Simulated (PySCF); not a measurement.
Geometry (Å), X unknown:
```json
{"atom": "X1", "x": "0.02", "y": "-0.01", "z": "-0.25"}
{"atom": "C2", "x": "0.06", "y": "0.02", "z": "1.87"}
{"atom": "N3", "x": "0.08", "y": "0.03", "z": "3.04"}
{"atom": "C4", "x": "1.92", "y": "-0.04", "z": "-0.73"}
{"atom": "O5", "x": "3.05", "y": "-0.06", "z": "-0.93"}
{"atom": "C6", "x": "-0.94", "y": "1.64", "z": "-0.69"}
{"atom": "O7", "x": "-1.53", "y": "2.60", "z": "-0.86"}
{"atom": "C8", "x": "-0.97", "y": "-1.64", "z": "-0.66"}
{"atom": "O9", "x": "-1.56", "y": "-2.61", "z": "-0.82"}
```

Total charge -1, multiplicity 1, PBE0-D3(BJ)/def2-SVP geometry.

GIAO shieldings of the other atoms, PBE0, x2c-TZVPall-2c with free s on X and pcSseg-1 elsewhere, two-component X2C with screened spin–orbit coupling, gas phase (PySCF).

| atoms | spin-free (ppm) | with spin–orbit (ppm) |
| --- | --- | --- |
| O5/O7/O9 | -83.1 | -81.5 |
| N3 | -94.1 | -93.9 |
| C2 | 44.3 | 52.8 |
| C4/C6/C8 | -31.3 | -25.6 |

The difference holds spin–orbit coupling.

What is X, and roughly what is its own shielding with spin–orbit coupling?

Results:

X is palladium (Pd); σ = 1089 ppm at X1. The compound is [Pd(CN)(CO)3]- (SMILES N#[C][Pd-](<-[C-]#[O+])(<-[C-]#[O+])<-[C-]#[O+]).

Run times: of two timed runs behind this (inputs of 9 atoms), the shorter took 67 s of wall time and the longer 4.2 min, on one thread of Intel Xeon Platinum 8488C. The hosts were shared with other jobs.
